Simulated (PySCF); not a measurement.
# ¹⁵N chemical shifts

[PySCF 2.14.0 with density-fitted response routines: GFN2-xTB geometry; shielding tensors at PBE0/pcSseg-1 (GIAO); non-relativistic; averaged over atoms made equivalent by symmetry, fast rotation or ring inversion; no solvent; single conformer]

Shieldings were converted by a linear fit to measured shifts: ¹⁵N (scatter 6.3 ppm rms vs CH3NO2, solution or neat liquid). Occasional misses reach two or three times the rms, and more in compound classes unlike the fitted ones.

Q: Give the ¹⁵N shifts of `Cc1nnc(C=O)o1`, `C=C(C)[C@H](C)C#N`.

A: 
| compound | environment | δ (ppm) |
| --- | --- | --- |
| [CH3:1][c:2]1[n:3][n:4][c:5]([CH:6]=[O:7])[o:8]1 | N4: pyridine-type nitrogen of an azole | -26.8 |
| [CH3:1][c:2]1[n:3][n:4][c:5]([CH:6]=[O:7])[o:8]1 | N3: pyridine-type nitrogen of an azole | -67.3 |
| C=C(C)[C@H](C)C#N | nitrile nitrogen | -118.2 |

Q: Order these by ¹⁵N shift, lowest first.
A. [SiH3]Nc1coc([SiH3])c1
B. O=CN[Si@@H]1C=CC[SiH2]1
C. FC(F)(F)O[C@H]1C[SiH2]N[SiH2]1
D. C=C(C)C1=CC=C(C#N)C1=C
E. CN(C)C1=CCCC=C1Cl
F. Cc1cccn1C

A: C (-389.7 ppm, nitrogen bonded to 2 Si, H, in a 5-membered ring), A (-361.7 ppm, aniline-type nitrogen), E (-331.3 ppm, enamine nitrogen), B (-273.5 ppm, amide-type nitrogen), F (-235.3 ppm, pyrrole-type ring nitrogen), D (-95.5 ppm, nitrile nitrogen).

Cost: 8 timed runs behind this (PBE0/pcSseg-1 NMR shielding; inputs of 12 to 22 atoms) took 17 to 99 s of wall time each (median 50 s), on one thread of Arm Neoverse N1 or Arm Neoverse V1 (where recorded). Some hosts were shared, so the times are rough.
